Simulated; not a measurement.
A set of 12 reactions (isomerisation), with CCSD(T)/CBS values in kJ/mol:

```tsv
reaction	ΔE
`CBC[SiH2]F` → `CB(F)C[SiH3]`	-12.0
`N[SiH2]B(O)O` → `OBN[SiH2]O`	-107.9
`CNCOC` → `CC(C)(N)O`	-91.3
`[OH][Al]1[CH2][SiH]1O` → `[OH][Al]1[O]C[SiH2]1`	-30.5
`C[Si](O)(F)S` → `O[SiH](F)CS`	125.7
`FCC(F)C(F)(F)OC(F)F` → `FCC(F)(F)OC(F)(F)CF`	0.8
`CO[Si](N)(O)F` → `NC(O)(F)[SiH2]O`	446.2
`N[SiH]1BCC1` → `BN([SiH3])C=C`	-86.7
`FC(F)[O][GaH2]` → `FC[O][GaH][F]`	-113.4
`OCC[SiH3]` → `CC[SiH2]O`	-174.3
`N[SiH2]B(O)O` → `NB(O)O[SiH3]`	-161.7
`[SiH3]OC1O[SiH2]1` → `O[SiH]1OC[SiH2]1`	-155.6
```

Gas-phase electronic energies from the program, PBE0-D4/def2-TZVP geometries. CCSD(T)/CBS is the MP2 limit (def2-TZVPP, def2-QZVPP) plus CCSD(T) − MP2 in def2-TZVPP, frozen cores. Functionals use def2-TZVPP. B3LYP here is the variant with VWN-RPA as its local correlation; programs differ in this. For Ga outer-core shells are correlated without core-valence functions, which leaves a few kJ/mol of doubt a bond. Scalar relativity is left out up to krypton. One conformer a species, not always the lowest. Close contacts that the SMILES don't draw, and that count in the energies: Ga···F 2.23 Å in `FC(F)[O][GaH2]`; Ga···F 2.19 Å in `FC[O][GaH][F]`.

**Question.** Give the mean, mean absolute and largest difference (level minus CCSD(T)/CBS, kJ/mol) for: PBE-D4, r2SCAN-D4, PBE0-D4, B3LYP-D4, r2SCAN, PBE0, HF/def2-TZVPP, MP2/def2-TZVPP, CCSD/def2-TZVPP, CCSD(T)/def2-TZVPP, MP2/def2-QZVPP, SCS-MP2/def2-QZVPP, HF/CBS(def2), MP2/CBS(def2). (Best estimate.)

**Answer.** The program gave:
| level | mean | mean absolute | largest |
| --- | --- | --- | --- |
| PBE-D4 | 4.1 | 14.4 | -47.5 |
| r2SCAN-D4 | 2.6 | 6.1 | -14.7 |
| PBE0-D4 | 3.3 | 10.5 | -27.1 |
| B3LYP-D4 | -0.2 | 7.2 | 17.7 |
| r2SCAN | 2.6 | 6.2 | -14.8 |
| PBE0 | 3.5 | 10.5 | -27.3 |
| HF/def2-TZVPP | -4.1 | 13.1 | -36.7 |
| MP2/def2-TZVPP | -0.3 | 3.6 | 7.7 |
| CCSD/def2-TZVPP | -0.6 | 2.8 | 5.6 |
| CCSD(T)/def2-TZVPP | -0.4 | 3.4 | -6.1 |
| MP2/def2-QZVPP | -0.1 | 5.0 | 12.9 |
| SCS-MP2/def2-QZVPP | -1.2 | 5.3 | 10.4 |
| HF/CBS(def2) | -4.0 | 14.1 | -38.4 |
| MP2/CBS(def2) | 0.0 | 5.7 | 13.7 |

The largest T1 diagnostic in the set is 0.015, for `[OH][Al]1[O]C[SiH2]1` (customary mark 0.02).

CCSD(T)/CBS is a level of theory with its own doubt, and the functionals carry their triple-zeta basis error, so these figures describe this set and don't rank the functionals.

Wall times of runs on species here (8 to 15 atoms): PBE-D4/def2-TZVPP single point (23 runs), 1.1 to 14 s each on 2 to 5 threads, plus one NVIDIA H100 GPU for 3 of the runs; r2SCAN-D4/def2-TZVPP single point (23 runs), 1.9 to 13 s each on 2 to 5 threads, plus one NVIDIA H100 GPU for 3 of the runs; PBE0-D4/def2-TZVP relaxation (23 runs), 12 s to 1.8 min each on 2 to 5 threads, plus one NVIDIA H100 GPU for 3 of the runs; PBE0-D4/def2-TZVP vibrational analysis (20 runs), 65 s to 3.7 min each on 2 to 5 threads, plus one NVIDIA H100 GPU for 3 of the runs. They ran on various AMD EPYC, Arm Neoverse and Intel Xeon processors. The hosts and some GPUs were shared, so the times are rough. The program was a development build.
